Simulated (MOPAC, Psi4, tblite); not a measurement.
Interaction energy of ClF ··· H2Se (SMILES FCl and [SeH2]), singlet. Monomers: optimised at B3LYP-D3(BJ) (def2-TZVP), held rigid. Orientation: a random orientation, not optimised. R is the distance of the centres of mass, along which the second monomer moves.

Geometry at R = 4.26 Å (first 2 atoms: monomer A):
```
5

F      0.8205     0.0000     0.0000
Cl    -0.8205     0.0000     0.0000
Se    -2.3640    -2.8138     2.3616
H     -3.1681    -2.1459     3.3957
H     -3.1216    -4.0625     2.5320
```

- GFN2-xTB (tblite)
- PM7, restricted, heats of formation (MOPAC)
- PM3, restricted, heats of formation (MOPAC)
- wB97M-V/def2-TZVP, counterpoise-corrected (Psi4)

Interaction energies in kJ/mol; the last columns give the difference from wB97M-V:

```json
[
 {"R / Å": "3.67", "GFN2-xTB": "-6.08", "PM7": "-2.84", "PM3": "-10.80", "wB97M-V/def2-TZVP": "1.12", "GFN2-xTB − wB97M-V/def2-TZVP": "-7.19", "PM7 − wB97M-V/def2-TZVP": "-3.96", "PM3 − wB97M-V/def2-TZVP": "-11.91"},
 {"R / Å": "3.89", "GFN2-xTB": "-5.47", "PM7": "-3.17", "PM3": "-6.05", "wB97M-V/def2-TZVP": "-1.62", "GFN2-xTB − wB97M-V/def2-TZVP": "-3.85", "PM7 − wB97M-V/def2-TZVP": "-1.55", "PM3 − wB97M-V/def2-TZVP": "-4.43"},
 {"R / Å": "4.05", "GFN2-xTB": "-4.78", "PM7": "-2.89", "PM3": "-4.14", "wB97M-V/def2-TZVP": "-2.33", "GFN2-xTB − wB97M-V/def2-TZVP": "-2.45", "PM7 − wB97M-V/def2-TZVP": "-0.56", "PM3 − wB97M-V/def2-TZVP": "-1.81"},
 {"R / Å": "4.26", "GFN2-xTB": "-3.87", "PM7": "-2.29", "PM3": "-2.72", "wB97M-V/def2-TZVP": "-2.48", "GFN2-xTB − wB97M-V/def2-TZVP": "-1.39", "PM7 − wB97M-V/def2-TZVP": "0.19", "PM3 − wB97M-V/def2-TZVP": "-0.24"},
 {"R / Å": "4.45", "GFN2-xTB": "-3.13", "PM7": "-1.74", "PM3": "-1.99", "wB97M-V/def2-TZVP": "-2.27", "GFN2-xTB − wB97M-V/def2-TZVP": "-0.87", "PM7 − wB97M-V/def2-TZVP": "0.52", "PM3 − wB97M-V/def2-TZVP": "0.28"},
 {"R / Å": "4.62", "GFN2-xTB": "-2.58", "PM7": "-1.34", "PM3": "-1.58", "wB97M-V/def2-TZVP": "-1.99", "GFN2-xTB − wB97M-V/def2-TZVP": "-0.59", "PM7 − wB97M-V/def2-TZVP": "0.65", "PM3 − wB97M-V/def2-TZVP": "0.41"},
 {"R / Å": "4.96", "GFN2-xTB": "-1.77", "PM7": "-0.79", "PM3": "-1.08", "wB97M-V/def2-TZVP": "-1.44", "GFN2-xTB − wB97M-V/def2-TZVP": "-0.33", "PM7 − wB97M-V/def2-TZVP": "0.65", "PM3 − wB97M-V/def2-TZVP": "0.36"},
 {"R / Å": "5.24", "GFN2-xTB": "-1.32", "PM7": "-0.53", "PM3": "-0.84", "wB97M-V/def2-TZVP": "-1.08", "GFN2-xTB − wB97M-V/def2-TZVP": "-0.23", "PM7 − wB97M-V/def2-TZVP": "0.56", "PM3 − wB97M-V/def2-TZVP": "0.25"},
 {"R / Å": "5.79", "GFN2-xTB": "-0.76", "PM7": "-0.26", "PM3": "-0.55", "wB97M-V/def2-TZVP": "-0.62", "GFN2-xTB − wB97M-V/def2-TZVP": "-0.14", "PM7 − wB97M-V/def2-TZVP": "0.36", "PM3 − wB97M-V/def2-TZVP": "0.08"},
 {"R / Å": "6.46", "GFN2-xTB": "-0.41", "PM7": "-0.11", "PM3": "-0.35", "wB97M-V/def2-TZVP": "-0.33", "GFN2-xTB − wB97M-V/def2-TZVP": "-0.08", "PM7 − wB97M-V/def2-TZVP": "0.22", "PM3 − wB97M-V/def2-TZVP": "-0.02"},
 {"R / Å": "7.48", "GFN2-xTB": "-0.19", "PM7": "-0.03", "PM3": "-0.20", "wB97M-V/def2-TZVP": "-0.15", "GFN2-xTB − wB97M-V/def2-TZVP": "-0.04", "PM7 − wB97M-V/def2-TZVP": "0.12", "PM3 − wB97M-V/def2-TZVP": "-0.06"},
 {"R / Å": "8.74", "GFN2-xTB": "-0.09", "PM7": "-0.02", "PM3": "-0.12", "wB97M-V/def2-TZVP": "-0.07", "GFN2-xTB − wB97M-V/def2-TZVP": "-0.02", "PM7 − wB97M-V/def2-TZVP": "0.05", "PM3 − wB97M-V/def2-TZVP": "-0.05"}
]
```

GFN2-xTB is furthest from wB97M-V/def2-TZVP at 3.67 (-7.19 kJ/mol, below); its mean absolute difference over the points is 1.43 kJ/mol.

PM7 is furthest from wB97M-V/def2-TZVP at 3.67 (-3.96 kJ/mol, below); its mean absolute difference over the points is 0.78 kJ/mol.

PM3 is furthest from wB97M-V/def2-TZVP at 3.67 (-11.91 kJ/mol, below); its mean absolute difference over the points is 1.66 kJ/mol.
